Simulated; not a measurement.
C₃H₁₀N, charge +3, singlet, at a GFN2-xTB geometry of the parent state (a state made from the parent by changing its charge); HF/STO-3G run with an electronic-structure code.

Here is a job for the program.
Input:
```yaml
crystal:
  periodic: [false, false, false]
  atoms:
    - {symbol: C, position_ang: [1.21296475, -0.43505659, 1.05745699]}
    - {symbol: C, position_ang: [0.49340484, 0.73006851, 0.40560672]}
    - {symbol: N, position_ang: [-0.22912828, 0.30572748, -0.83364535]}
    - {symbol: C, position_ang: [-1.42679703, -0.52369353, -0.58580884]}
    - {symbol: H, position_ang: [1.90138003, -0.91149101, 0.36319589]}
    - {symbol: H, position_ang: [1.79585188, -0.06458150, 1.89576360]}
    - {symbol: H, position_ang: [0.52350240, -1.17871165, 1.44533444]}
    - {symbol: H, position_ang: [1.21504360, 1.49985744, 0.12601840]}
    - {symbol: H, position_ang: [-0.23433377, 1.16776361, 1.09065133]}
    - {symbol: H, position_ang: [0.42852521, -0.22443572, -1.42056931]}
    - {symbol: H, position_ang: [-0.51217892, 1.14132391, -1.35893829]}
    - {symbol: H, position_ang: [-2.12795182, 0.01940297, 0.04481675]}
    - {symbol: H, position_ang: [-1.91645003, -0.76834228, -1.52611082]}
    - {symbol: H, position_ang: [-1.14692605, -1.44878838, -0.08817373]}
basis:
  gaussian:
    orbitals: STO-3G
hamiltonian:
  xc: hf
total_charge: 3
```

Problem. Predict the main parts of the log of this run.

Solution. 
```
Functional definition: HF
423 factors; integrals over basis functions are off by at most 4.5e-5 eV
mean field evaluation 1: about -4623.6954 eV, gradient 2.4e1 eV
mean field evaluation 2: about -4623.9168 eV, gradient 2.4e1 eV
mean field evaluation 4: about -4625.9699 eV, gradient 2.1e0 eV
mean field evaluation 8: about -4626.0055 eV, gradient 2.4e-1 eV
mean field evaluation 16: about -4626.0165 eV, gradient 8.3e-2 eV
mean field evaluation 32: about -4622.8917 eV, gradient 2.3e1 eV
mean field evaluation 64: about -4625.8887 eV, gradient 7.1e-1 eV
mean field evaluation 96: about -4625.5544 eV, gradient 1.1e0 eV
mean field evaluation 128: about -4617.2624 eV, gradient 3.6e1 eV
mean field evaluation 160: about -4620.6988 eV, gradient 2.9e1 eV
mean field evaluation 192: about -4625.9121 eV, gradient 3.4e0 eV
mean field -4626.02573858 eV, -170.0033102599 hartree, gradient 1.2e-5 eV, S^2 0.000000; 3 other end points of the search recorded, 0 dependent functions left out
reference -4626.02573858 eV, -170.0033102599 hartree; 16, 16 occupied and 14, 14 virtual orbitals, 423 factors
Total energy: -4626.02573858 eV, -170.0033102599 hartree
```
